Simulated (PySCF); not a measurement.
Point groups of optimised structures. The calculation used PySCF, PBE0-D3(BJ)/def2-SVP geometry optimisation, gas phase. The symmetry is that of the one conformer found, every atom within 0.08 Å of its image; none is proved a minimum here.

Point group, rotor type and polarity of `[CH3:1][C:2]([CH3:3])([CH3:4])[SiH2:5][C:6]#[C:7][GeH3:8]`?

Cs; near-prolate asymmetric top; symmetry number 1; 2 operations, which sort the 22 atoms into 15 sets; dipole 0.82 D, in the ab plane, which is the mirror; heavy atoms equivalent by symmetry: C1/C3.

Point group, rotor type and polarity of `[SH:1][c:2]1[cH:3][cH:4][cH:5][c:6]2[c:7]1[CH:8]=[CH:9][SiH2:10]2` with H–S1–C2–C3 -1°?

Cs; asymmetric top; symmetry number 1; 2 operations, which sort the 18 atoms into 17 sets; dipole 1.20 D, in the ab plane, which is the mirror.

What symmetry has `[F:1][B:2]([F:3])[F:4]`?

D3h; oblate symmetric top; symmetry number 6; 12 operations, which sort the 4 atoms into 2 sets; dipole forbidden by symmetry (computed 0.01 D); A, B, C = 10358, 10324, 5170 MHz; heavy atoms equivalent by symmetry: F1/F3/F4.

What symmetry has `[CH3:1]/[N:2]=[CH:3]/[c:4]1[cH:5][cH:6][cH:7][s:8]1` with N2–C3–C4–C5 180°, H–C1–N2–C3 0° (nearest H)?

Cs; near-prolate asymmetric top; symmetry number 1; 2 operations, which sort the 15 atoms into 14 sets; dipole 1.54 D, in the ab plane, which is the mirror; A, B, C = 4941, 1047, 868.5 MHz; heavy atoms equivalent by symmetry: none.

What symmetry has `[CH2:1]1[CH2:2][C@H:3]2[CH2:4][NH:5][CH2:6][C@@H:7]12` with C7–C1–C2–C3 0°, C1–C2–C3–C4 -106°, C2–C3–C4–N5 71°, C3–C4–N5–C6 45°?

Cs; asymmetric top; symmetry number 1; 2 operations, which sort the 18 atoms into 10 sets; dipole 0.94 D, in the ac plane, which is the mirror; A, B, C = 4371, 2967, 2298 MHz; heavy atoms equivalent by symmetry: C1/C2, C3/C7, C4/C6.

Run times: 5 timed runs behind this (PBE0-D3(BJ)/def2-SVP geometry optimisation; inputs of 4 to 22 atoms) needed 8.7 s to 6.2 min of wall time each (median 48 s), on one thread of Intel Xeon Platinum 8488C or Intel Xeon at 2.5 GHz (where recorded). Some hosts were shared with other jobs, which can slow a run.
